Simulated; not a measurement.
Q: All-electron atom: Mc XV in [Xe] 4f14 5d10 5f14 6s1 6p6 6d2 (not the ground configuration). Method: scalar-relativistic Kohn-Sham, BLYP, spin-polarised, spherical densities, finite nucleus; open shells are filled with parallel spins first (spin-orbit coupling, left out, can overturn this in heavy ions); Fermi nuclear charge, rms radius 6.1 fm (estimated from 0.836 A^(1/3) + 0.57 fm); computed with a radial shooting solver on a logarithmic mesh with Libxc functionals. Some entries of the table are withheld. Estimate them.

orbital,occ.,eigenvalue (Ry),<1/r> (bohr^-1)
1s up,1,-15222.55,201.2
1s down,1,-15222.53,201.2
2s up,1,-3156.242,47.48
2s down,1,-3156.220,47.48
2p up,3,-2327.503,32.57
2p down,3,-2327.483,32.57
3s up,1,-864.8603,16.76
3s down,1,-864.8467,16.76
3p up,3,-644.6560,12.77
3p down,3,-644.6427,12.77
3d up,5,-518.5299,11.41
3d down,5,-518.5127,11.41
4s up,1,-263.3019,7.306
4s down,1,-263.2798,7.306
4p up,3,-192.1346,5.824
4p down,3,-192.1125,5.824
4d up,5,-144.2081,5.191
4d down,5,-144.1830,5.191
4f up,7,-100.7436,4.821
4f down,7,-100.7198,4.821
5s up,1,-83.23636,3.477
5s down,1,-83.19337,3.477
5p up,3,-59.30725,2.805
5p down,3,-59.26382,2.806
5d up,5,-41.59238,2.407
5d down,5,-41.53671,2.409
6s up,1,-29.82954,1.652
6s down,0,-29.66462,1.658
5f up,7,-25.44008,2.009
5f down,7,-25.35662,2.015
6p up,3,-22.58002,1.326
6p down,3,-22.37061,1.329
6d up,2,-16.84576,(1)
6d down,0,-16.63361,(2)

A: 
(1) 6d up <1/r> (bohr^-1): 1.097
(2) 6d down <1/r> (bohr^-1): 1.094

The run behind this took 0.45 s (wall time) on one thread (processor not recorded).
